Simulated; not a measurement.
Input (r2SCAN/def2-TZVP):

Input:
```yaml
crystal:
  periodic: [false, false, false]
  atoms:
    - {symbol: Si, position_ang: [0.12238160, -0.03851117, -0.02483464]}
    - {symbol: O, position_ang: [1.53146133, -0.48192189, -0.31077621]}
    - {symbol: F, position_ang: [-0.69871585, -0.24613641, 1.29774620]}
    - {symbol: F, position_ang: [-0.85295447, 0.73441769, -0.98286902]}
basis:
  gaussian:
    orbitals: def2-TZVP
hamiltonian:
  xc: {name: r2SCAN}
relax: {f_tol: 0.003, max_steps: 100}
```

Output:

```
Functional definition: r2SCAN
integrals: 0.04 GiB planned
715 factors; their error is unknown
mean field: 0.34 GiB planned
mean field evaluation 1: about -15351.5892 eV, gradient 7.9e1 eV
mean field evaluation 2: about -15258.1339 eV, gradient 1.9e2 eV
mean field evaluation 4: about -15361.2189 eV, gradient 1.7e1 eV
mean field evaluation 8: about -15361.5938 eV, gradient 7.3e-2 eV
mean field evaluation 16: about -15361.5873 eV, gradient 4.9e-5 eV
mean field -15361.58734810 eV, -564.5279225850 hartree, gradient 4.9e-5 eV, S^2 0.000000; 0 other end points of the search recorded, 0 dependent functions left out
the calculation of the forces begins
reference -15361.58735702 eV, -564.5279229126 hartree; 20, 20 occupied and 110, 110 virtual orbitals, 715 factors
relax step   1: F+E_penalty+E_count = -15361.58734810 eV  Δ(F+E_penalty+E_count) = +0.000e0 eV  max|allowed force component| = 1.868e-1 eV/Å  Δτ_max = 0.0000 Å  (27 SCF iters, accepted)
these checks for a lower state are left out or cut short: starts, cluster_reference, orbital_swaps, neighbouring_geometries, increment
integrals: 0.04 GiB planned
715 factors; their error is unknown
mean field: 0.34 GiB planned
mean field -15361.58761050 eV, -564.5279322279 hartree, gradient 8.6e-6 eV, S^2 0.000000; 0 other end points of the search recorded, 0 dependent functions left out
the calculation of the forces begins
reference -15361.58761942 eV, -564.5279325557 hartree; 20, 20 occupied and 110, 110 virtual orbitals, 715 factors
relax step   2: F+E_penalty+E_count = -15361.58761050 eV  Δ(F+E_penalty+E_count) = -2.624e-4 eV  max|allowed force component| = 1.020e-1 eV/Å  Δτ_max = 0.0012 Å  (24 SCF iters, accepted)
these checks for a lower state are left out or cut short: starts, cluster_reference, orbital_swaps, neighbouring_geometries, increment
integrals: 0.04 GiB planned
715 factors; their error is unknown
mean field: 0.34 GiB planned
mean field -15361.58773780 eV, -564.5279369060 hartree, gradient 1.7e-5 eV, S^2 0.000000; 0 other end points of the search recorded, 0 dependent functions left out
the calculation of the forces begins
reference -15361.58774673 eV, -564.5279372340 hartree; 20, 20 occupied and 110, 110 virtual orbitals, 715 factors
relax step   3: F+E_penalty+E_count = -15361.58773780 eV  Δ(F+E_penalty+E_count) = -1.273e-4 eV  max|allowed force component| = 1.675e-3 eV/Å  Δτ_max = 0.0016 Å  (25 SCF iters, accepted)
integrals: 0.04 GiB planned
715 factors; their error is unknown
mean field: 0.34 GiB planned
mean field evaluation 32: about -15361.5877 eV, gradient 1.6e-5 eV
mean field -15361.58773780 eV, -564.5279369060 hartree, gradient 1.6e-5 eV, S^2 0.000000; 1 other end points of the search recorded, 0 dependent functions left out
the calculation of the forces begins
reference -15361.58774673 eV, -564.5279372340 hartree; 20, 20 occupied and 110, 110 virtual orbitals, 715 factors
Total energy: -15361.58774673 eV, -564.5279372340 hartree
Atom 0 at     0.121589    -0.038262    -0.024674 Å, force     0.001675    -0.000527    -0.000340 eV/Å
Atom 1 at     1.531888    -0.482056    -0.310863 Å, force    -0.000685     0.000216     0.000139 eV/Å
Atom 2 at    -0.698708    -0.245082     1.295122 Å, force    -0.000497     0.000168     0.000073 eV/Å
Atom 3 at    -0.852596     0.733248    -0.980319 Å, force    -0.000493     0.000144     0.000128 eV/Å
Dipole moment:    -0.452825     0.142496     0.091891 e Å
```
